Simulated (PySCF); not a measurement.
[RuCp(CO)2(C(OH)H)]+, C₈H₇O₃Ru (charge +1 and singlet state).
SMILES: `[O+]#[C-]->[Ru+2]1234(<-[C-]#[O+])(<-[CH-]=[OH+])<-[cH]5[cH]->1[cH]->2[cH-]->3[cH]->45`

Theory: PySCF 2.14.0, density-fitted response routines, TDDFT CAM-B3LYP/def2-SVPD, vertical, gas phase, core orbitals frozen in the response, def2 core potentials past Kr. Geometry: PBE0-D3(BJ)/def2-SVP; no solvent, vibrations or thermal averaging. Spin–orbit coupling is left out.

Broadening: Gaussians 0.5 eV wide at half height, area fixed by f = 4.319×10⁻⁹ ∫ε dν̃. The cross-section is σ = 3.8235×10⁻²¹ ε cm², given in Mb (10⁻¹⁸ cm²). The width is an assumption, not a result. The curve ends short of the highest state used, and states not computed would add to its high-energy end.

```tsv
E (eV)	σ (Mb)
3.55	0.00
3.61	0.00
3.68	0.00
3.74	0.00
3.81	0.00
3.87	0.01
3.93	0.01
4.00	0.02
4.06	0.04
4.13	0.08
4.19	0.14
4.25	0.27
4.32	0.57
4.38	1.08
4.44	1.95
4.51	3.65
4.57	5.85
4.64	9.35
4.70	12.96
4.76	16.73
4.83	20.64
4.89	22.98
4.96	24.18
5.02	23.98
```

(1) Locate the maxima and give the states behind the curve.

(2) On this curve, what absorbance would a 10⁻³ mol/L sample give at 254 nm over a 1 cm path?

Results:

(1) 249 nm (4.98 eV), ε about 6300, made up of S3 (20%) and S4 (66%) (ε in L mol⁻¹ cm⁻¹; maxima over ε = 5, shares over 10%). The states used: S1 4.30 eV (f 0.0002); S2 4.64 eV (f 0.0023); S3 4.90 eV (f 0.025); S4 4.93 eV (f 0.079); S5 5.22 eV (f 0.0019); S6 5.32 eV (f 0.037); S7 5.40 eV (f 0.021); S8 5.43 eV (f 0.0012); S9 5.53 eV (f 0.014); S10 5.62 eV (f 0.023).

(2) 254 nm is 4.881 eV, where ε is about 5900 L mol⁻¹ cm⁻¹, so A = ε c l ≈ 5.9 (Beer–Lambert, with the gas-phase spectrum and the assumed width).

Run time: the TDDFT CAM-B3LYP/def2-SVPD run behind this (19 atoms in its input) took 3.5 min of wall time on one thread of Intel Xeon Platinum 8488C, with a peak memory of 2 GiB. The host was shared with other jobs.
